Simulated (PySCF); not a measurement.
Choosing a molecule for a target property.

All species are isolated and taken at one optimised geometry, non-relativistic unless stated. Electronic properties by PySCF.

The conformers computed, where there is a choice (atom-mapped SMILES and torsion angles):
- `[CH3:1][N:2]([CH3:3])[SiH:4]1[NH:5][SiH2:6][NH:7]1`: C1–N2–Si4–N5 -36°
- `[NH2:1][c:2]1[cH:3][n:4][cH:5][c:6]([F:7])[cH:8]1`: H–N1–C2–C3 -165°, H–N1–C2–C3 -18°
- `[CH3:1][C@@:2]1([CH2:3][F:4])[CH:5]=[CH:6][CH+:7][CH2:8]1`: C1–C2–C3–F4 -67°
- `[CH3:1][O:2][c:3]1[n:4][n:5][c:6]([CH:7]=[O:8])[s:9]1`: C1–O2–C3–N4 0°, N5–C6–C7–O8 180°
- `[CH3:1][S:2][c:3]1[cH:4][s:5][c:6]([CH3:7])[p:8]1`: C1–S2–C3–C4 180°

Question: Wanted: HOMO–LUMO gap between 7.6 eV and 9 eV (CAM-B3LYP/def2-SVPD) and electronic spatial extent ⟨r²⟩ about the centre of nuclear charge below 890 bohr² (CAM-B3LYP/def2-SVPD), at GFN2-xTB geometries. Which candidate meets both?
A. `CSc1csc(C)p1`
B. `NC1=CC(F)=CN=C1`
C. `C1=C[CH+]C[C@]1(C)CF`
D. `[H]/N=C\C`
E. `CN(C)[SiH]1N[SiH2]N1`
F. `C(c1sc(OC)nn1)=O`

Answer: B. Computed values:
| species | HOMO–LUMO gap | electronic spatial extent ⟨r²⟩ about the centre of nuclear charge |
| --- | --- | --- |
| CSc1csc(C)p1 | 6.86 eV | 1740 bohr² |
| C1=C[CH+]C[C@]1(C)CF | 7.54 eV | 896 bohr² |
| C(c1sc(OC)nn1)=O | 7.67 eV | 1485 bohr² |
| NC1=CC(F)=CN=C1 | 7.96 eV | 885 bohr² |
| CN(C)[SiH]1N[SiH2]N1 | 8.69 eV | 1257 bohr² |
| [H]/N=C\C | 10.07 eV | 179 bohr² |

Question: Wanted: HOMO energy below -8 eV (CAM-B3LYP/def2-SVPD) and dipole moment above 3 D (CAM-B3LYP/def2-SVPD), at GFN2-xTB geometries. Which candidate meets both?
A. `COc1nnc(C=O)s1`
B. `CN(C)[SiH]1N[SiH2]N1`
C. `CSc1csc(p1)C`
D. `[H]/N=C\C`

Answer: A. Computed values:
| species | HOMO energy | dipole moment |
| --- | --- | --- |
| COc1nnc(C=O)s1 | -9.15 eV | 3.64 D |
| [H]/N=C\C | -8.85 eV | 2.50 D |
| CN(C)[SiH]1N[SiH2]N1 | -7.75 eV | 0.57 D |
| CSc1csc(p1)C | -7.21 eV | 1.08 D |

Question: Wanted: static isotropic polarisability above 90 au (CAM-B3LYP/def2-SVPD) and lowest singlet excitation below 5 eV (TDDFT CAM-B3LYP/def2-SVPD), at GFN2-xTB geometries. Which candidate meets both?
A. `CN(C)[SiH]1N[SiH2]N1`
B. `COc1nnc(C=O)s1`
C. `[H]/N=C\C`
D. `CSC1=CSC(C)=P1`
E. `c1c(cncc1F)N`

Answer: D. Computed values:
```csv
species,static isotropic polarisability,lowest singlet excitation
[H]/N=C\C,33.8 au,5.33 eV
c1c(cncc1F)N,73.0 au,4.83 eV
COc1nnc(C=O)s1,88.5 au,3.81 eV
CN(C)[SiH]1N[SiH2]N1,93.7 au,5.82 eV
CSC1=CSC(C)=P1,123.2 au,4.18 eV
```

Question: Wanted: lowest triplet excitation (Tamm–Dancoff) between 3.3 eV and 4 eV (TDA CAM-B3LYP/def2-SVPD) and smallest rotational constant below 1.4 GHz (GFN2-xTB), at GFN2-xTB geometries. Which candidate meets both?
A. `C[C@@]1(CF)C=C[CH+]C1`
B. `Nc1cncc(F)c1`
C. `[H]/N=C\C`
D. `N1[SiH2]N[SiH]1N(C)C`

Answer: B. Computed values:
| species | lowest triplet excitation (Tamm–Dancoff) | smallest rotational constant |
| --- | --- | --- |
| C[C@@]1(CF)C=C[CH+]C1 | 2.97 eV | 1.477 GHz |
| Nc1cncc(F)c1 | 3.71 eV | 1.243 GHz |
| [H]/N=C\C | 4.51 eV | 8.764 GHz |
| N1[SiH2]N[SiH]1N(C)C | 5.51 eV | 1.031 GHz |

Time and hardware: 6 timed runs behind this (TDDFT CAM-B3LYP/def2-SVPD; inputs of 8 to 18 atoms) needed 3.9 s to 2.2 min of wall time each (median 97 s), on one thread of Arm Neoverse N1 (where recorded). Some hosts were shared, so the times are rough.
